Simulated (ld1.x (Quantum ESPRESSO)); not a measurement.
Plane-wave convergence, TM potential for Pa (Z = 91)

Pa (Z = 91), norm-conserving Troullier–Martins (Kleinman–Bylander form), made with ld1.x (Quantum ESPRESSO) 7.5 (LDA (PZ), scalar-relativistic). Core [Xe] 4f14 5d10 6s2, reference 5f2 6p6 6d1 7s2 7p0. Waves: 6p (bound): rc 1.75 bohr; 6d (bound): rc 3.75 bohr; 5f (bound): rc 1.80 bohr; 7s (bound): rc 3.75 bohr. Local part: the s channel. Core correction: none.

The pseudo-atom Hamiltonian at the reference potential is diagonalised in spherical Bessel functions j_l(qr) that vanish at 20 bohr, with q² up to the cutoff. All-electron valence levels (Ry): 6p -1.6556, 7p -0.0911, 6d -0.1842, 5f -0.1834, 7s -0.3179.

Q: How do the lowest levels (Ry) of each channel move with the cutoff, and are there ghosts?

A:

| cutoff (Ry) | p #1 | p #2 | d #1 | d #2 | f #1 | f #2 | s #1 | Σ f·Δε (mRy) |
| --- | --- | --- | --- | --- | --- | --- | --- | --- |
| 8 | -1.5362 | -0.0698 | -0.1813 | 0.0503 | 0.0952 | 0.1996 | -0.3176 | 1276.7 |
| 15 | -1.6075 | -0.0722 | -0.1842 | 0.0502 | 0.0952 | 0.1994 | -0.3178 | 845.4 |
| 21 | -1.6448 | -0.0729 | -0.1842 | 0.0502 | 0.0951 | 0.1991 | -0.3179 | 621.5 |
| 35 | -1.6524 | -0.0731 | -0.1842 | 0.0502 | 0.0947 | 0.1940 | -0.3179 | 575.0 |
| 45 | -1.6547 | -0.0732 | -0.1842 | 0.0502 | 0.0435 | 0.0984 | -0.3179 | 458.8 |
| 60 | -1.6554 | -0.0732 | -0.1842 | 0.0502 | -0.1391 | 0.0960 | -0.3179 | 89.4 |
| 80 | -1.6555 | -0.0732 | -0.1842 | 0.0502 | -0.1818 | 0.0959 | -0.3179 | 3.5 |
| 110 | -1.6556 | -0.0732 | -0.1842 | 0.0502 | -0.1833 | 0.0959 | -0.3179 | 0.1 |
| 400 | -1.6556 | -0.0732 | -0.1842 | 0.0502 | -0.1834 | 0.0959 | -0.3179 | 0.0 |

Result: no extra level below or beside the all-electron valence levels (p, d, f, s tested); 10 mRy is reached at 80 Ry and 1 mRy at 90 Ry.

1 of 9 tests not solved or not reliable.

The calculation behind this took 2.6 s of wall time on one thread (processor not recorded).
